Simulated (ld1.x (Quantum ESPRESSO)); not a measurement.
## Logarithmic derivatives: Eu (Z = 63), ultrasoft

europium (Eu), ultrasoft, made with ld1.x (Quantum ESPRESSO) 7.5 (PBE, scalar-relativistic). Core [Kr] 4d10, reference 4f7 5s2 5p6 5d0 6s0.5 6p0 (charge +1.5). Waves: 5s (bound): rcut 1.75, rcutus 2.10 bohr; 6s (bound): rcut 1.75, rcutus 2.10 bohr; 5p (bound): rcut 2.35, rcutus 2.70 bohr; 6p (bound, empty): rcut 2.35, rcutus 2.70 bohr; 5d (bound, empty): rcut 2.20, rcutus 2.50 bohr; 5d channel at -0.2 Ry: rcut 2.20, rcutus 2.50 bohr; 4f (bound): rcut 0.55, rcutus 0.70 bohr; 4f channel at 1 Ry: rcut 0.55, rcutus 0.70 bohr. Local part: all-electron potential smoothed inside 1.20 bohr (lloc = -1). Core correction: none. Augmentation charge: built from norm-conserving waves at rcut, not smoothed further.

The phase is arctan(r·u′/u) with u = r·R(r), unwrapped; energies in Ry, scanned from -6 to 5 Ry. A pole is an energy at which the radial function vanishes at the test radius. The pseudo phase is shifted by a multiple of π to meet the all-electron one at the reference energy, and phase errors are pseudo minus all-electron; the curves can meet again beyond the range given. Levels narrower than the energy grid can be missing from the lists of poles.

| channel | radius (bohr) | reference energy (Ry) | poles, all-electron | poles, pseudo | unbroken range about the reference energy with phases within 0.05 rad | phase error 1 Ry above the reference energy (rad) |
| --- | --- | --- | --- | --- | --- | --- |
| s | 2.93 | -0.82 | -3.94, 2.00 | -3.97, -3.63, 3.07 | not even at the reference energy | +0.511 |
| p | 2.93 | -0.56 | -2.28, 3.33 | -2.27, -2.03 | not even at the reference energy | +1.215 |
| d | 2.93 | -0.76 | 0.03 | 0.01, 4.53 | not even at the reference energy | -0.005 |
| f | 2.93 | -0.91 | -0.87, 2.83 | -0.91, 2.81 | not even at the reference energy | -0.010 |

A Bessel basis up to 400 Ry misses an occupied level by 0.03 Ry, so cutoffs and ghosts were not judged. Its overlap operator is not positive definite in a basis up to 400 Ry (lowest eigenvalue s -0.08, p -0.74), so the file is unfit for use: the generalised eigenproblem breaks down once the basis is large enough, and its test numbers describe a broken file. The potential misses its own reference levels by up to 0.9 eV.

Phases in the f channel:

```
E (Ry)  all-electron  pseudo
 -6.00         1.431   1.431
 -5.48         1.425   1.425
 -4.96         1.417   1.417
 -4.44         1.409   1.408
 -3.92         1.398   1.398
 -3.40         1.385   1.385
 -2.88         1.369   1.369
 -2.36         1.347   1.347
 -1.84         1.315   1.314
 -1.32         1.252   1.247
 -0.80        -1.740  -1.775
 -0.28        -1.948  -1.955
  0.24        -2.166  -2.179
  0.76        -2.879  -2.926
  1.28        -4.098  -4.123
  1.80        -4.485  -4.493
  2.32        -4.630  -4.635
  2.84        -4.714  -4.717
  3.36        -4.779  -4.782
  3.88        -4.848  -4.852
  4.40        -4.949  -4.956
  4.92        -5.176  -5.197
```

The calculation behind this took 2.6 s on one thread (processor not recorded).
